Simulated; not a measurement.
Results of a calculation; reference values are marked as such.
Initial-state core-level shifts of the nobelium ion No2+ when its valence configuration changes from [Rn] 5f14. Level of theory: scalar-relativistic Kohn-Sham, BLYP, spin-unpolarised, spherical densities, finite nucleus; Fermi nuclear charge, rms radius 5.9 fm (estimated from 0.836 A^(1/3) + 0.57 fm) (a radial shooting solver on a logarithmic mesh with Libxc functionals). Shifts are changes of the shell-averaged eigenvalues in eV (positive: less bound); the change of the density at the nucleus, which sets a Mossbauer isomer shift, is in e/bohr^3, on a base of 1.637e+07.

| valence | 3s | 3d | 5d | 6s | density at nucleus |
|---|---|---|---|---|---|
| 5f13 6d1 | -6.359 | -6.348 | -5.908 | -4.308 | +189 |
| 5f12 7p2 | -19.980 | -19.969 | -18.924 | -15.476 | +443 |
| 5f12 7s2 | -16.526 | -16.516 | -15.472 | -12.052 | +1651 |
| 5f12 6d2 | -13.072 | -13.048 | -11.988 | -8.522 | +404 |
| 5f13 7s1 | -7.863 | -7.859 | -7.444 | -5.899 | +738 |
| 5f11 6d1 7s2 | -23.811 | -23.785 | -21.907 | -16.343 | +1978 |
| 5f12 7s1.5 7p0.5 | -17.410 | -17.400 | -16.356 | -12.930 | +1367 |
| 5f13.5 6d0.5 | -3.131 | -3.126 | -2.928 | -2.164 | +91 |
| 5f13 7p1 | -9.633 | -9.628 | -9.220 | -7.679 | +202 |

Run times: 10 timed runs behind this needed 0.17 to 0.19 s of wall time each (median 0.17 s), on one thread (processor not recorded).
